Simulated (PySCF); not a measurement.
## Correlation energy of Rn³⁺ (radon, charge +3)

[Xe] 4f14 5d10 6s2 6p3, high-spin 4S determinant. Calculation: PySCF 2.14, in aug-cc-pVQZ-PP with ECP60MDF (7s7p5d3f2g, 92 functions); a scalar-relativistic core potential. Frozen: 5s2 5p6 5d10; 5 electrons correlated.

| level | correlation energy (mhartree) |
| --- | --- |
| CCSD | -70.17 |
| (T) | -1.54 |
| CCSD(T) | -71.71 |

Diagnostics: T1 = 0.0020, D1 = 0.0048, largest double amplitude 0.036.

Spin-orbit coupling is strong in this species (close to jj coupling), so the high-spin LS determinant is a model state, not a physical level.

Cost of the coupled-cluster step: of the order of 13 core-seconds, for 5 correlated electrons.

Spin-orbit coupling is strong in this species, so the high-spin LS determinant is a model state.
